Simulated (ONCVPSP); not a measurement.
# Plane-wave convergence, ONCV potential for Cm (Z = 96)

| Quantity | Value |
| --- | --- |
| Element | Cm (Z = 96) |
| Generator | ONCVPSP 4.0.1 |
| Type | optimised norm-conserving Vanderbilt (ONCV) |
| Functional | LDA (Perdew-Zunger) |
| Relativity | fully relativistic |
| Frozen core | [Xe] 4f14 5d10 |
| Valence charge | 18 |
| Reference configuration | 5f7 6s2 6p6 6d1 7s1 (charge +1) |
| Partial waves | 6s+7s: rc 2.10 bohr, ncon 4, nbas 7, qcut 4.3 1/bohr, 2 projectors; 6p: rc 2.75 bohr, ncon 3, nbas 7, qcut 4.7 1/bohr, 2 projectors, debl 0.7 Ha; 6d: rc 3.00 bohr, ncon 4, nbas 9, qcut 4.3 1/bohr, 2 projectors, debl 1.6 Ha; 5f: rc 1.15 bohr, ncon 3, nbas 7, qcut 10.1 1/bohr, 3 projectors, debl 1.3 Ha |
| Local potential | polynomial inside 0.85 bohr (lpopt 3, dvloc0 0 Ha) |
| Core correction | Teter function, fcfact 5.75, rcfact 1.5 |

Open shells are filled in proportion to 2j + 1.

In the p channel the program set the typed energies aside and used -1.094, 0.250 Ha (j = l + 1/2; the other j can differ).

Problem. For each optimised wave give the share of its norm inside rc, the residual kinetic energy above qcut (Ha) and the cutoffs (Ha) for errors of 10, 1, 0.1 and 0.01 mHa per electron.

Solution.

```tsv
wave	norm inside rc	residual KE	10 mHa	1 mHa	0.1 mHa	0.01 mHa
6s	0.946	1.1e-03	6.3	9.7	26.4	36.5
7s	0.078	1.0e-03	5.2	9.3	26.1	36.3
6p j=3/2	0.937	2.3e-07	4.1	5.4	6.4	7.3
p projector 2 j=3/2	0.098	1.7e-06	3.4	4.7	5.8	9.2
6p j=1/2	0.981	4.5e-07	5.7	7.3	8.6	9.7
p projector 2 j=1/2	0.135	2.5e-07	4.7	6.4	7.9	8.9
6d j=5/2	0.611	5.0e-07	4.0	5.6	6.9	8.1
d projector 2 j=5/2	0.220	1.4e-05	5.0	6.8	8.4	10.1
6d j=3/2	0.666	1.8e-06	4.5	6.1	7.3	8.7
d projector 2 j=3/2	0.233	2.5e-05	5.5	7.2	8.8	10.3
5f j=7/2	0.514	2.7e-03	45.5	77.0	205.4	not reached
f projector 2 j=7/2	0.083	8.8e-04	41.0	50.2	83.2	226.1
f projector 3 j=7/2	0.055	1.3e-03	42.2	51.9	80.8	174.9
5f j=5/2	0.540	3.2e-03	46.1	98.1	213.9	not reached
f projector 2 j=5/2	0.080	9.9e-04	41.4	50.7	86.7	229.2
f projector 3 j=5/2	0.054	1.5e-03	42.8	52.4	82.8	178.2
```

The occupied waves need 98 Ha and 214 Ha for 1 and 0.1 mHa. Note: ghosts flagged at negative energy: s at -331.1 eV, p3/2 at -180.4 eV, d5/2 at -27.8 eV, p1/2 at -108.7 eV; GHOST(+) flags only above 600 eV. A true bound ghost makes a file unfit for plane-wave use. 3 of 4 tests not solved or not reliable.

Run time: the ONCVPSP run behind this took 15 s (wall time) on one thread (processor not recorded).
